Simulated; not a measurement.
Born–Oppenheimer molecular dynamics of C3H13AlSi (18 atoms, charge 0, multiplicity 1). It starts at the highest image of a converged band. Of that band: A structure lower than the last end lies on the path between it and the top, so the climb from that side starts below the end, which may itself be a saddle point or a shallow side well. A vibrational analysis at the climbing image gives one clearly imaginary mode, 862i cm⁻¹: a first-order saddle point.

All numbers below come from RKS LDA/6-31G* in the program.

| Property | Result |
| --- | --- |
| ensemble | NVE (velocity Verlet) |
| time step | 0.5 fs |
| steps asked | 200 |
| starting velocities drawn for | 100 K |
| seed | 8246 |

Frames 5 fs apart, positions in Å, forces in eV/Å.

Velocities at 40 fs (Å/ps):

```
Al -0.34 9.74 -1.71
H -2.39 -40.04 13.67
C -1.65 -4.10 0.75
H -0.77 -7.25 1.97
H 15.79 -3.38 6.70
H 1.52 -9.25 -8.15
C -0.45 -3.86 -0.33
H 4.41 -19.16 3.57
H -11.89 -2.34 -5.18
C 1.91 -2.24 3.30
H -7.03 5.80 -12.45
H 3.85 -5.90 13.91
H 4.41 3.25 4.53
Si 0.53 -0.91 -1.77
H -10.55 -13.77 -10.02
H -1.17 17.97 5.49
H 2.85 -5.57 9.19
H -2.36 -34.16 27.32
```

```xyz
18
Properties=species:S:1:pos:R:3:forces:R:3 time_fs=40 energy_less_start_eV=-0.294 T=243
Al 0.138 0.189 -0.160 -0.14 -0.36 -0.29
H -0.112 -0.925 2.058 -0.01 0.24 -0.08
C 2.020 -0.377 -0.483 -0.82 -0.22 -0.61
H 2.196 -1.413 -0.879 -0.01 0.66 0.19
H 2.251 0.382 -1.267 0.12 -0.32 -0.23
H 2.738 -0.127 0.301 0.11 -0.11 0.52
C -1.613 -0.327 -1.048 0.61 -0.74 0.35
H -1.702 -1.416 -1.329 0.12 0.65 0.11
H -2.472 -0.099 -0.383 0.10 -0.04 -0.05
C -1.625 0.590 -2.259 -0.66 -0.33 -0.70
H -2.460 0.366 -3.001 0.61 0.11 0.60
H -1.759 1.632 -1.950 -0.05 0.43 0.07
H -0.684 0.564 -2.843 0.06 -0.08 -0.11
Si -0.020 2.502 0.513 -0.31 0.40 0.16
H 1.057 3.019 1.415 0.20 0.07 0.10
H -0.054 3.474 -0.655 0.03 -0.15 0.07
H -1.301 2.798 1.269 0.05 -0.02 -0.07
H -0.162 -0.143 2.091 0.01 -0.17 -0.04
18
Properties=species:S:1:pos:R:3:forces:R:3 time_fs=45 energy_less_start_eV=-0.250 T=221
Al 0.136 0.235 -0.171 -0.14 -0.98 -0.55
H -0.125 -1.092 2.117 0.03 -0.29 -0.13
C 2.005 -0.397 -0.484 -0.08 1.04 0.35
H 2.188 -1.398 -0.859 -0.02 -0.59 -0.23
H 2.335 0.329 -1.264 -0.06 -0.18 -0.17
H 2.750 -0.187 0.325 -0.54 -0.16 -0.01
C -1.611 -0.354 -1.045 0.59 0.37 0.54
H -1.666 -1.418 -1.299 0.05 -0.28 -0.21
H -2.500 -0.123 -0.421 0.17 -0.10 0.09
C -1.621 0.577 -2.250 0.57 0.68 0.34
H -2.416 0.407 -2.983 -0.38 -0.21 -0.19
H -1.744 1.632 -1.884 0.04 -0.32 -0.29
H -0.666 0.570 -2.829 -0.14 -0.06 0.03
Si -0.019 2.500 0.504 -0.49 0.78 0.15
H 1.059 2.971 1.402 0.42 0.15 0.28
H -0.058 3.535 -0.612 0.00 -0.24 0.07
H -1.279 2.767 1.304 0.01 -0.01 -0.09
H -0.173 -0.337 2.221 -0.02 0.38 0.01
18
Properties=species:S:1:pos:R:3:forces:R:3 time_fs=50 energy_less_start_eV=-0.226 T=210
Al 0.133 0.272 -0.185 -0.10 -1.41 -0.73
H -0.135 -1.264 2.154 -0.01 0.39 0.01
C 1.986 -0.404 -0.483 -0.09 -0.49 -0.59
H 2.162 -1.447 -0.863 -0.41 0.40 0.30
H 2.407 0.234 -1.295 -0.07 0.10 0.17
H 2.669 -0.275 0.373 -0.07 0.15 0.18
C -1.596 -0.377 -1.033 0.69 0.12 0.01
H -1.614 -1.452 -1.309 0.06 0.21 -0.06
H -2.498 -0.169 -0.436 -0.04 -0.09 0.26
C -1.610 0.574 -2.237 -0.08 -0.30 -0.04
H -2.428 0.409 -2.981 0.14 -0.11 0.26
H -1.726 1.601 -1.869 -0.07 0.42 -0.03
H -0.667 0.562 -2.817 0.11 -0.06 -0.15
Si -0.022 2.504 0.497 0.54 0.96 1.21
H 1.134 2.949 1.436 -0.47 -0.19 -0.41
H -0.061 3.551 -0.562 -0.02 0.14 -0.31
H -1.258 2.733 1.321 -0.14 0.06 0.04
H -0.185 -0.505 2.346 0.03 -0.30 -0.13
18
Properties=species:S:1:pos:R:3:forces:R:3 time_fs=55 energy_less_start_eV=-0.276 T=234
Al 0.128 0.297 -0.207 0.02 -1.37 -0.75
H -0.144 -1.400 2.178 0.02 -0.06 -0.10
C 1.965 -0.415 -0.490 -0.33 0.01 0.13
H 2.053 -1.457 -0.821 -0.23 -0.37 0.01
H 2.466 0.162 -1.293 0.06 0.25 0.22
H 2.558 -0.334 0.447 0.01 0.19 -0.23
C -1.569 -0.395 -1.019 0.20 0.19 0.04
H -1.551 -1.462 -1.338 0.04 0.29 0.06
H -2.488 -0.237 -0.403 0.34 -0.09 -0.12
C -1.597 0.568 -2.222 -0.15 0.11 0.02
H -2.433 0.381 -2.944 0.24 -0.03 0.25
H -1.719 1.626 -1.876 0.04 -0.28 -0.16
H -0.658 0.540 -2.828 -0.17 -0.02 0.07
Si -0.022 2.516 0.500 -0.10 0.96 0.61
H 1.129 2.896 1.397 0.01 0.07 0.02
H -0.067 3.585 -0.568 -0.01 -0.09 -0.02
H -1.263 2.713 1.343 0.02 0.09 -0.05
H -0.194 -0.687 2.456 0.00 0.14 0.01
18
Properties=species:S:1:pos:R:3:forces:R:3 time_fs=60 energy_less_start_eV=-0.289 T=240
Al 0.124 0.311 -0.235 0.21 -0.86 -0.52
H -0.149 -1.528 2.190 0.01 -0.05 -0.10
C 1.938 -0.429 -0.497 -0.51 -0.36 0.22
H 1.891 -1.511 -0.767 0.18 0.36 -0.05
H 2.533 0.136 -1.241 -0.05 -0.12 0.07
H 2.456 -0.352 0.482 0.11 0.01 -0.12
C -1.536 -0.407 -1.004 0.57 0.54 -0.25
H -1.475 -1.437 -1.365 0.06 -0.39 -0.07
H -2.428 -0.322 -0.378 -0.31 0.11 0.16
C -1.586 0.563 -2.206 0.08 -0.24 0.41
H -2.418 0.337 -2.877 -0.39 -0.10 -0.35
H -1.708 1.619 -1.908 0.00 0.12 0.11
H -0.673 0.512 -2.833 0.10 -0.02 -0.04
Si -0.023 2.537 0.507 -0.62 0.63 -0.01
H 1.129 2.860 1.366 0.46 0.29 0.40
H -0.076 3.602 -0.581 0.01 -0.18 0.17
H -1.266 2.715 1.355 0.08 0.14 -0.04
H -0.202 -0.857 2.556 0.00 0.12 0.02
18
Properties=species:S:1:pos:R:3:forces:R:3 time_fs=65 energy_less_start_eV=-0.232 T=213
Al 0.122 0.317 -0.267 0.53 -0.08 -0.02
H -0.153 -1.646 2.187 -0.02 0.33 0.18
C 1.901 -0.447 -0.499 -0.31 0.12 0.38
H 1.770 -1.516 -0.732 0.41 -0.07 -0.25
H 2.588 0.089 -1.177 -0.16 -0.23 -0.21
H 2.378 -0.366 0.495 0.09 -0.13 0.15
C -1.495 -0.411 -0.994 -0.40 -0.77 -0.20
H -1.390 -1.462 -1.393 -0.08 0.58 0.34
H -2.402 -0.385 -0.341 0.29 0.10 -0.35
C -1.575 0.553 -2.184 -0.91 -0.40 -0.74
H -2.452 0.284 -2.860 0.64 0.32 0.42
H -1.696 1.625 -1.921 -0.01 -0.12 0.12
H -0.678 0.480 -2.841 -0.05 0.04 0.07
Si -0.027 2.562 0.516 0.52 0.15 0.75
H 1.202 2.881 1.402 -0.53 0.04 -0.32
H -0.085 3.588 -0.566 0.02 0.23 -0.17
H -1.253 2.750 1.361 -0.07 0.16 0.10
H -0.208 -1.020 2.651 0.03 -0.27 -0.25
18
Properties=species:S:1:pos:R:3:forces:R:3 time_fs=70 energy_less_start_eV=-0.223 T=208
Al 0.124 0.322 -0.300 0.51 0.63 0.45
H -0.158 -1.736 2.190 0.03 -0.21 -0.26
C 1.858 -0.465 -0.493 0.50 -0.29 0.47
H 1.737 -1.532 -0.749 0.22 -0.07 -0.06
H 2.609 -0.003 -1.157 -0.14 0.04 -0.16
H 2.319 -0.409 0.526 -0.09 -0.14 -0.24
C -1.460 -0.425 -0.988 -0.37 0.33 -0.22
H -1.314 -1.425 -1.370 0.05 -0.88 -0.23
H -2.346 -0.424 -0.356 -0.44 0.09 0.23
C -1.577 0.536 -2.171 0.64 0.20 0.23
H -2.411 0.281 -2.799 -0.92 -0.16 -0.70
H -1.687 1.612 -1.904 0.01 -0.18 0.09
H -0.688 0.458 -2.838 0.00 0.11 0.01
Si -0.028 2.589 0.530 0.08 0.05 0.22
H 1.182 2.919 1.383 -0.15 0.11 -0.06
H -0.089 3.614 -0.577 0.03 0.04 0.04
H -1.252 2.821 1.385 0.05 0.07 -0.01
H -0.210 -1.198 2.722 -0.02 0.25 0.20
18
Properties=species:S:1:pos:R:3:forces:R:3 time_fs=75 energy_less_start_eV=-0.158 T=177
Al 0.131 0.332 -0.329 0.34 0.95 0.81
H -0.161 -1.829 2.178 -0.01 0.13 0.11
C 1.825 -0.488 -0.481 0.87 -1.07 -0.60
H 1.751 -1.563 -0.779 -0.15 0.24 0.18
H 2.595 -0.087 -1.167 -0.10 0.32 0.15
H 2.256 -0.482 0.531 0.29 0.03 0.27
C -1.433 -0.441 -0.987 -1.11 -1.30 -0.38
H -1.243 -1.495 -1.365 -0.29 0.75 0.31
H -2.348 -0.445 -0.351 0.29 -0.03 -0.21
C -1.574 0.520 -2.161 -1.01 -0.58 -1.00
H -2.478 0.273 -2.824 0.83 0.30 0.55
H -1.680 1.575 -1.862 -0.09 0.22 0.10
H -0.696 0.460 -2.836 0.05 0.08 -0.13
Si -0.029 2.617 0.546 -0.60 0.02 -0.50
H 1.138 2.985 1.357 0.56 0.23 0.40
H -0.087 3.650 -0.580 0.02 -0.18 0.21
H -1.241 2.910 1.409 0.08 -0.05 -0.09
H -0.212 -1.362 2.792 0.02 -0.09 -0.17
18
Properties=species:S:1:pos:R:3:forces:R:3 time_fs=80 energy_less_start_eV=-0.159 T=177
Al 0.141 0.351 -0.350 0.00 0.74 0.93
H -0.164 -1.906 2.170 -0.01 0.12 0.14
C 1.809 -0.529 -0.475 1.07 -0.24 0.32
H 1.734 -1.574 -0.783 -0.26 -0.48 -0.10
H 2.565 -0.098 -1.151 0.14 0.28 0.12
H 2.241 -0.548 0.561 0.01 0.12 -0.41
C -1.427 -0.474 -0.993 -0.59 0.65 -0.15
H -1.222 -1.479 -1.319 0.04 -0.94 -0.38
H -2.322 -0.469 -0.368 -0.30 -0.02 0.23
C -1.584 0.496 -2.165 0.90 0.65 0.45
H -2.440 0.308 -2.785 -0.94 -0.27 -0.70
H -1.687 1.560 -1.807 0.02 -0.42 -0.21
H -0.701 0.480 -2.855 -0.17 0.03 0.11
Si -0.033 2.645 0.558 0.63 0.05 0.28
H 1.184 3.091 1.396 -0.39 -0.22 -0.28
H -0.082 3.657 -0.546 -0.02 0.14 -0.19
H -1.217 2.987 1.416 -0.14 -0.11 0.04
H -0.211 -1.532 2.845 0.02 -0.08 -0.20
18
Properties=species:S:1:pos:R:3:forces:R:3 time_fs=85 energy_less_start_eV=-0.163 T=179
Al 0.150 0.375 -0.364 -0.15 0.09 0.91
H -0.167 -1.972 2.170 0.02 -0.10 -0.34
C 1.813 -0.577 -0.468 0.31 -0.30 -0.58
H 1.669 -1.644 -0.796 0.16 0.65 0.04
H 2.557 -0.055 -1.107 -0.01 -0.30 0.01
H 2.246 -0.592 0.537 0.21 -0.04 0.41
C -1.433 -0.504 -1.003 -0.22 -0.60 -0.23
H -1.216 -1.568 -1.323 -0.25 0.80 0.11
H -2.335 -0.500 -0.356 0.17 0.00 -0.16
C -1.587 0.479 -2.167 -1.17 -0.59 -0.64
H -2.505 0.311 -2.827 0.76 0.04 0.49
H -1.698 1.497 -1.782 -0.14 0.59 0.09
H -0.729 0.505 -2.863 0.22 -0.12 -0.14
Si -0.033 2.674 0.573 0.39 0.17 0.00
H 1.166 3.155 1.388 -0.19 -0.23 -0.14
H -0.080 3.687 -0.544 -0.04 0.02 -0.09
H -1.220 3.038 1.428 -0.07 -0.18 -0.03
H -0.207 -1.704 2.877 -0.01 0.13 0.29
18
Properties=species:S:1:pos:R:3:forces:R:3 time_fs=90 energy_less_start_eV=-0.104 T=151
Al 0.159 0.401 -0.369 -0.23 -0.57 0.79
H -0.169 -2.036 2.154 -0.01 0.10 0.33
C 1.824 -0.627 -0.467 0.15 1.43 0.85
H 1.628 -1.631 -0.817 0.10 -0.62 -0.34
H 2.558 -0.069 -1.067 0.25 -0.29 -0.33
H 2.278 -0.646 0.559 -0.25 -0.17 -0.34
C -1.442 -0.538 -1.016 0.15 1.23 0.15
H -1.250 -1.558 -1.328 0.14 -0.60 -0.32
H -2.330 -0.530 -0.365 -0.07 0.05 0.00
C -1.605 0.457 -2.177 0.37 0.69 0.42
H -2.475 0.304 -2.812 -0.56 -0.23 -0.43
H -1.730 1.506 -1.762 0.05 -0.52 -0.35
H -0.731 0.505 -2.883 -0.19 -0.11 0.27
Si -0.031 2.703 0.586 -0.57 0.00 -0.88
H 1.121 3.174 1.359 0.65 0.10 0.45
H -0.087 3.719 -0.560 -0.04 -0.22 0.20
H -1.239 3.047 1.433 0.05 -0.20 -0.10
H -0.203 -1.869 2.914 0.02 -0.07 -0.38
18
Properties=species:S:1:pos:R:3:forces:R:3 time_fs=95 energy_less_start_eV=-0.123 T=160
Al 0.166 0.421 -0.367 -0.13 -1.03 0.63
H -0.172 -2.089 2.158 0.01 0.01 -0.08
C 1.837 -0.656 -0.456 -0.35 0.28 -0.89
H 1.621 -1.678 -0.883 0.17 0.68 0.36
H 2.604 -0.155 -1.088 -0.03 -0.22 0.08
H 2.274 -0.738 0.545 0.11 -0.16 0.34
C -1.449 -0.555 -1.029 0.45 0.36 -0.08
H -1.268 -1.607 -1.379 0.01 0.59 0.17
H -2.338 -0.550 -0.376 -0.03 0.00 0.01
C -1.623 0.442 -2.183 -0.75 -0.71 -0.43
H -2.510 0.257 -2.853 0.38 -0.01 0.26
H -1.761 1.455 -1.800 -0.13 0.63 0.15
H -0.753 0.478 -2.864 0.23 -0.04 -0.18
Si -0.031 2.733 0.594 0.49 -0.22 -0.16
H 1.183 3.198 1.405 -0.33 -0.21 -0.17
H -0.104 3.712 -0.543 -0.03 0.13 -0.10
H -1.253 3.011 1.421 -0.07 -0.08 0.07
H -0.196 -2.039 2.921 0.00 0.02 0.04
```

Of the whole run (100 fs, mean temperature of the second half 191 K): The conserved energy stayed within 0.08 meV per atom of its start (net change 0.03 meV per atom), so the integration is sound. The kinetic energy rose, since the run started high on the potential surface and went downhill. It ends in pieces (C3H11AlSi + H2), so much of that is their flight and rotation, not heat. A run of 0.1 ps of so small a system gives no equilibrium averages. The orbitals stay closed-shell, which can raise the energy where a bond breaks towards radicals; this wasn't checked here.

The run took 14 min on 2 threads of Intel(R) Xeon(R) Processor @ 2.50GHz (Skylake/Cascade Lake) (shared host), peak memory 0.17 GiB.
